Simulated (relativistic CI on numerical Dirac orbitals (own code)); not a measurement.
Calculated levels, Mt CVIII

Calculated at this level of theory: Dirac-Coulomb-Breit CI, KLI orbitals optimised for each configuration, model QED (radiative potential, 1s self-energy scaled to tabulated hydrogen-like ionisation energies), unscaled Slater integrals (own radial code, finite nucleus).

Configuration list: 1s2, 1s 2s, 1s 2p, 1s 3s, 1s 3p, 1s 3d, 1s 4s, 1s 4p, 1s 4d, 1s 4f, 1s 5s, 1s 5p, 1s 5d, 1s 5f, 1s 5g, 1s 6s, 1s 6p, 1s 6d, 2s2. Levels of other configurations are missing.

```csv
No.,Configuration,Term,J,E (10³ cm⁻¹),%,Lifetime (s)
1,1s2,1S,0,0,100,
2,1s 2s,3S,1,1165439,100,1.13e-15
3,1s 2p,3P°,1,1165998,67,1.64e-17
4,1s 2p,3P°,0,1168020,100,
5,1s 2s,1S,0,1168952,100,
6,1s 2p,3P°,2,1250559,100,6.41e-16
7,1s 2p,1P°,1,1251166,67,1.08e-17
8,1s 3s,3S,1,1408575,100,3.38e-16
9,1s 3p,3P°,1,1408646,67,5.79e-17
10,1s 3p,3P°,0,1409142,100,1.85e-16
11,1s 3s,1S,0,1409490,100,3.93e-16
12,1s 3p,3P°,2,1433868,100,4.87e-16
13,1s 3d,3D,2,1433894,60,8.63e-17
14,1s 3d,3D,1,1434005,100,9.10e-17
15,1s 3p,1P°,1,1434068,67,3.40e-17
16,1s 3d,3D,3,1439421,100,1.14e-16
17,1s 3d,1D,2,1439483,60,1.07e-16
18,1s 4s,3S,1,1489497,100,5.61e-16
19,1s 4p,3P°,1,1489516,67,1.39e-16
20,1s 4p,3P°,0,1489706,100,3.33e-16
21,1s 4s,1S,0,1489856,100,6.24e-16
22,1s 4p,3P°,2,1499935,100,7.80e-16
23,1s 4d,3D,2,1499949,60,1.93e-16
24,1s 4d,3D,1,1499996,100,2.05e-16
25,1s 4p,1P°,1,1500021,67,7.83e-17
26,1s 4f,3F°,3,1502308,57,4.72e-16
27,1s 4d,3D,3,1502311,100,2.62e-16
28,1s 4f,3F°,2,1502327,100,4.73e-16
29,1s 4d,1D,2,1502339,60,2.41e-16
30,1s 4f,3F°,4,1503402,100,5.11e-16
```

Energies count from the lowest computed level; ° marks odd parity; lifetimes are radiative, by E1, M1, E2, M2 decay to levels of this space only; some are left blank where a channel outside the calculation adds to the decay or the decay crosses a small, uncertain gap.

The mean weight of the leading LS term, summed over parents, in these 30 levels is 87 %, and that of the leading jj configuration (from the same eigenvectors) 100 %, so jj coupling describes them better and the LS labels are nominal.

At this charge energies of transitions that change n are usually good to better than 1 %, and those within a shell (Δn = 0) to a few per cent.

LS names give the leading component of a level, which can be under half, so a name can repeat, a term be missing and a line seem to break the LS rules.

Run time: a run of the calculation behind this took 2.1 s (wall time) on one thread (processor not recorded).
